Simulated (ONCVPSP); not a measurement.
Building the ONCV potential for francium (PBE, scalar-relativistic).

Input for ONCVPSP 4.0.1:

```
# ATOM AND REFERENCE CONFIGURATION
# atsym  z   nc   nv     iexc    psfile
  Fr 87.00   13    3        4      upf
#
#   n    l    f
    1    0    2.00
    2    0    2.00
    2    1    6.00
    3    0    2.00
    3    1    6.00
    3    2   10.00
    4    0    2.00
    4    1    6.00
    4    2   10.00
    4    3   14.00
    5    0    2.00
    5    1    6.00
    5    2   10.00
    6    0    2.00
    6    1    6.00
    7    0    0.50
#
# PSEUDOPOTENTIAL AND OPTIMIZATION
# lmax
    2
#
#   l,   rc,      ep,       ncon, nbas, qcut
    0    2.70    0.00    4    8    4.70
    1    3.40    0.00    4    7    4.20
    2    2.90    0.18    3    7    3.70
#
# LOCAL POTENTIAL
# lloc, lpopt,  rc(5),   dvloc0
    4    2    2.65    0.00
#
# VANDERBILT-KLEINMAN-BYLANDER PROJECTORs
# l, nproj, debl
    0    3    0.60
    1    2    2.90
    2    2    3.30
#
# MODEL CORE CHARGE
# icmod, fcfact, rcfact
    3    4.75    1.30
#
# LOG DERIVATIVE ANALYSIS
# epsh1, epsh2, depsh
   -3.00    5.00    0.02
#
# OUTPUT GRID
# rlmax, drl
    6.00    0.01
#
# TEST CONFIGURATIONS
# ncnf
    4
# nvcnf
#   n    l    f
    3
    6    0    2.00
    6    1    6.00
    7    0    1.00
#
    3
    6    0    2.00
    6    1    6.00
    7    0    0.00
#
    4
    6    0    2.00
    6    1    6.00
    7    0    0.00
    7    1    1.00
#
    4
    6    0    2.00
    6    1    6.00
    7    0    0.00
    6    2    1.00
#
```

Command:

```bash
oncvpsp.x < Fr.dat > Fr.out
```

The program printed (shortened: citation, most of the input echo, consistency checks and plot data are left out):

```
ONCVPSP  (Optimized Norm-Conservinng Vanderbilt PSeudopotential)
scalar-relativistic version 4.0.1

#   n    l    f        energy (Ha)
    1    0    2.00    -3.7272202E+03
    2    0    2.00    -6.8191402E+02
    2    1    6.00    -5.7615270E+02
    3    0    2.00    -1.6827672E+02
    3    1    6.00    -1.3848450E+02
    3    2   10.00    -1.1047728E+02
    4    0    2.00    -4.0783098E+01
    4    1    6.00    -3.1036735E+01
    4    2   10.00    -2.0501012E+01
    4    3   14.00    -9.0647380E+00
    5    0    2.00    -8.2419598E+00
    5    1    6.00    -5.3666021E+00
    5    2   10.00    -2.2088729E+00
    6    0    2.00    -1.1368971E+00
    6    1    6.00    -5.3878084E-01
    7    0    0.50    -1.4720391E-01

Reference configufation results
  iterations    27
  all-electron total energy (Ha)   -2.42585432D+04

Begin loop to  construct optimized pseudo wave functions
and semi-local pseudopoentials for all angular momenta

   Wellstate for l =  0  n =  8
     eigenvalue =   0.4528
     asymptotic potential =   0.9528
     half-point radius =  6.4299

Calculating optimized projector #   1

 for l=   0

    Fraction of norm inside rc  0.935300
    Optimizing pswf for qcut=   4.69 a_B^-1,  ecut=  11.02 Ha
    Residual kinetic energy error=  9.48D-07 Ha

    Energy error per electron        Cutoff
         Ha          eV             Ha
         0.01000     0.27211        5.23
         0.00100     0.02721        7.19
         0.00010     0.00272        8.62
         0.00001     0.00027        9.84

Calculating optimized projector #   2

 for l=   0

    Fraction of norm inside rc  0.056651
    Optimizing pswf for qcut=   4.69 a_B^-1,  ecut=  11.02 Ha
    Residual kinetic energy error=  8.54D-07 Ha

    Energy error per electron        Cutoff
         Ha          eV             Ha
         0.01000     0.27211        3.47
         0.00100     0.02721        6.38
         0.00010     0.00272        8.23
         0.00001     0.00027        9.64

Calculating optimized projector #   3

 for l=   0

    Fraction of norm inside rc  0.120663
    Optimizing pswf for qcut=   4.69 a_B^-1,  ecut=  11.02 Ha
    Residual kinetic energy error=  4.50D-06 Ha

    Energy error per electron        Cutoff
         Ha          eV             Ha
         0.01000     0.27211        5.23
         0.00100     0.02721        7.56
         0.00010     0.00272        9.16
         0.00001     0.00027       10.98

   Wellstate for l =  1  n = 10
     eigenvalue =   2.3612
     asymptotic potential =   2.8612
     half-point radius =  6.2993

Calculating optimized projector #   1

 for l=   1

    Fraction of norm inside rc  0.915968
    Optimizing pswf for qcut=   4.19 a_B^-1,  ecut=   8.80 Ha
    Residual kinetic energy error=  5.66D-08 Ha

    Energy error per electron        Cutoff
         Ha          eV             Ha
         0.01000     0.27211        2.28
         0.00100     0.02721        3.17
         0.00010     0.00272        4.15
         0.00001     0.00027        6.32

Calculating optimized projector #   2

 for l=   1

    Fraction of norm inside rc  0.142789
    Optimizing pswf for qcut=   4.19 a_B^-1,  ecut=   8.80 Ha
    Residual kinetic energy error=  5.72D-05 Ha

    Energy error per electron        Cutoff
         Ha          eV             Ha
         0.01000     0.27211        4.36
         0.00100     0.02721        6.07
         0.00010     0.00272        7.97
         0.00001     0.00027       16.94

WARNING wellstate: moderately localized bound state found for n= 6 l=  2
WARNING scattering state with energy  0.05000000
WARNING will be used for the first projector

   Wellstate for l =  2  n =  7
     eigenvalue =   0.0500
     asymptotic potential =   0.5500
     half-point radius = 17.4101

   Wellstate for l =  2  n =  9
     eigenvalue =   3.3500
     asymptotic potential =   3.8500
     half-point radius =  4.7486

Calculating optimized projector #   1

 for l=   2

    Fraction of norm inside rc  0.110851
    Optimizing pswf for qcut=   3.69 a_B^-1,  ecut=   6.82 Ha
    Residual kinetic energy error=  1.63D-06 Ha

    Energy error per electron        Cutoff
         Ha          eV             Ha
         0.01000     0.27211        1.54
         0.00100     0.02721        2.46
         0.00010     0.00272        3.37
         0.00001     0.00027        4.49

Calculating optimized projector #   2

 for l=   2

    Fraction of norm inside rc  0.193714
    Optimizing pswf for qcut=   3.69 a_B^-1,  ecut=   6.82 Ha
    Residual kinetic energy error=  8.34D-03 Ha

    Energy error per electron        Cutoff
         Ha          eV             Ha
         0.01000     0.27211        6.16
         0.00100     0.02721       12.34
         0.00010     0.00272       30.68
         0.00001     0.00027       56.87

Construct Vanderbilt / Kleinmman-Bylander projectors

B matrix Hermiticity error, ll=   0
   1   2    6.0831E-05
   1   3   -1.3090E-04
   2   3    1.6957E-05

  Orthonormal projector coefficients  8.5332E+00  7.8482E-01 -3.5836E-01

B matrix Hermiticity error, ll=   1
   1   2   -1.6039E-04

  Orthonormal projector coefficients  9.2469E-01 -9.5862E-02

B matrix Hermiticity error, ll=   2
   1   2   -6.6069E-05

  Orthonormal projector coefficients  1.0515E+00  1.6374E-01

Model core correction analysis
  based on d2Exc/dn_idn_j

d2excae - all-electron derivatives

   -2.252860D-02   -1.747168D-02   -1.749382D-03
   -1.747155D-02   -1.969377D-02   -4.843772D-03
   -1.749419D-03   -4.844613D-03   -3.206177D-02

d2excps - pseudofunction derivatives with no core correction

   -3.360348D-02   -2.289232D-02   -2.712622D-03
   -2.289384D-02   -2.140405D-02   -5.407951D-03
   -2.712935D-03   -5.408824D-03   -3.222980D-02

rms 2nd derivative error    4.556847E-03

rmatch, rhocmatch    1.5277    1.7683

Teter function model core charge with specified parameters

d2excps - pseudofunction derivatives with core correction

   -2.239586D-02   -1.743173D-02   -1.836424D-03
   -1.743169D-02   -1.860119D-02   -4.997440D-03
   -1.836454D-03   -4.998279D-03   -3.213232D-02

rms 2nd derivative error    3.774019E-04

Pseudoatom total energy  -19.612181

Diagnostic tests using Vanderbilt-Kleinman-Bylander pseudopotentials
  1 or more projectors used as specified by nproj input data

   l    rcore       rmatch      e in        delta e   norm test  slope test

   0   2.7129428   2.7953137  -1.1368971   0.0000007   1.0000998   1.0000976
   0   2.7129428   2.7953137  -0.1472039   0.0000010   1.0000243   1.0000156
   0   2.7129428   2.7953137   0.4527961   0.0000146   1.0001497   1.0001497

   1   3.4053669   3.5087612  -0.5387808  -0.0000000   1.0000508   1.0000517
   1   3.4053669   3.5087612   2.3612192   0.0000113   1.0000000   1.0000000

   2   2.9148514   3.0033526   0.0500000   0.0000135   1.0000531   1.0000531
   2   2.9148514   3.0033526   3.3500000   0.0002294   1.0001921   1.0001921

 Testing for bound ghosts
   n   l    E NL Schr. Eq   E Basis Diag.   E Cutoff

   1   0       -1.136896       -1.136896     47.65
   2   0       -0.147203       -0.126756     47.65

   2   1       -0.538781       -0.538780     19.32

   3   2       -0.073271       -0.059816     30.27

 Testing for highly-localized positive-energy ghosts
       l    <radius>/rc     E Basis Diag.   E Cutoff

       0        0.186376       11.730605     47.65  WARNING - GHOST(+)

Test configuration 0

   n   l     f        eae           eps        diff
   1   0  2.0000-3727.22023978
   2   0  2.0000 -681.91402233
   2   1  6.0000 -576.15270152
   3   0  2.0000 -168.27672063
   3   1  6.0000 -138.48449747
   3   2 10.0000 -110.47728251
   4   0  2.0000  -40.78309841
   4   1  6.0000  -31.03673531
   4   2 10.0000  -20.50101194
   4   3 14.0000   -9.06473795
   5   0  2.0000   -8.24195977
   5   1  6.0000   -5.36660207
   5   2 10.0000   -2.20887286
   6   0  2.0000   -1.13689705   -1.13689639    6.61D-07
   6   1  6.0000   -0.53878084   -0.53878086   -2.24D-08
   7   0  0.5000   -0.14720391   -0.14720291    1.00D-06

    Total energies and differences
      AE_ref= -2.42585432D+04  AE_tst= -2.42585432D+04  dif=  0.00D+00
      PS_ref= -1.96121807D+01  PS_tst= -1.96121807D+01  dif= -3.20D-14
      PSP excitation error=  3.20D-14

Test configuration 1

   n   l     f        eae           eps        diff
   1   0  2.0000-3727.12866020
   2   0  2.0000 -681.82246251
   2   1  6.0000 -576.06114820
   3   0  2.0000 -168.18515106
   3   1  6.0000 -138.39292918
   3   2 10.0000 -110.38571366
   4   0  2.0000  -40.69153879
   4   1  6.0000  -30.94518012
   4   2 10.0000  -20.40946043
   4   3 14.0000   -8.97318746
   5   0  2.0000   -8.15046751
   5   1  6.0000   -5.27514736
   5   2 10.0000   -2.11750101
   6   0  2.0000   -1.04572810   -1.04575432   -2.62D-05
   6   1  6.0000   -0.44863360   -0.44870058   -6.70D-05
   7   0  1.0000   -0.07972738   -0.07973164   -4.26D-06

    Total energies and differences
      AE_ref= -2.42585432D+04  AE_tst= -2.42585996D+04  dif= -5.64D-02
      PS_ref= -1.96121807D+01  PS_tst= -1.96685512D+01  dif= -5.64D-02
      PSP excitation error=  5.75D-06

Test configuration 2

   n   l     f        eae           eps        diff
   1   0  2.0000-3727.32409134
   2   0  2.0000 -682.01783622
   2   1  6.0000 -576.25650501
   3   0  2.0000 -168.38054762
   3   1  6.0000 -138.58832229
   3   2 10.0000 -110.58110836
   4   0  2.0000  -40.88690573
   4   1  6.0000  -31.14053488
   4   2 10.0000  -20.60480503
   4   3 14.0000   -9.16852902
   5   0  2.0000   -8.34564629
   5   1  6.0000   -5.47022407
   5   2 10.0000   -2.31235274
   6   0  2.0000   -1.23991364   -1.23984603    6.76D-05
   6   1  6.0000   -0.63997185   -0.63983809    1.34D-04

    Total energies and differences
      AE_ref= -2.42585432D+04  AE_tst= -2.42584513D+04  dif=  9.19D-02
      PS_ref= -1.96121807D+01  PS_tst= -1.95202564D+01  dif=  9.19D-02
      PSP excitation error=  3.82D-07

Test configuration 3

   n   l     f        eae           eps        diff
   1   0  2.0000-3727.18342859
   2   0  2.0000 -681.87724762
   2   1  6.0000 -576.11591103
   3   0  2.0000 -168.24000207
   3   1  6.0000 -138.44777689
   3   2 10.0000 -110.44056201
   4   0  2.0000  -40.74639883
   4   1  6.0000  -31.00003314
   4   2 10.0000  -20.46430839
   4   3 14.0000   -9.02803675
   5   0  2.0000   -8.20525668
   5   1  6.0000   -5.32986885
   5   2 10.0000   -2.17209042
   6   0  2.0000   -1.10025490   -1.09955592    6.99D-04
   6   1  6.0000   -0.50129179   -0.50058555    7.06D-04
   7   1  1.0000   -0.04676825   -0.04681703   -4.88D-05

    Total energies and differences
      AE_ref= -2.42585432D+04  AE_tst= -2.42585406D+04  dif=  2.68D-03
      PS_ref= -1.96121807D+01  PS_tst= -1.96097669D+01  dif=  2.41D-03
      PSP excitation error=  2.65D-04

Test configuration 4

   n   l     f        eae           eps        diff
   1   0  2.0000-3727.15307501
   2   0  2.0000 -681.84632438
   2   1  6.0000 -576.08501537
   3   0  2.0000 -168.20903400
   3   1  6.0000 -138.41681255
   3   2 10.0000 -110.40956432
   4   0  2.0000  -40.71541978
   4   1  6.0000  -30.96904813
   4   2 10.0000  -20.43330741
   4   3 14.0000   -8.99703111
   5   0  2.0000   -8.17415449
   5   1  6.0000   -5.29874989
   5   2 10.0000   -2.14075460
   6   0  2.0000   -1.06801914   -1.06867267   -6.54D-04
   6   1  6.0000   -0.47087001   -0.47109669   -2.27D-04
   6   2  1.0000   -0.02240519   -0.02241196   -6.77D-06

    Total energies and differences
      AE_ref= -2.42585432D+04  AE_tst= -2.42585288D+04  dif=  1.44D-02
      PS_ref= -1.96121807D+01  PS_tst= -1.95977078D+01  dif=  1.45D-02
      PSP excitation error= -5.09D-05
```

The run took about 9.6 s on one core of a shared server CPU.
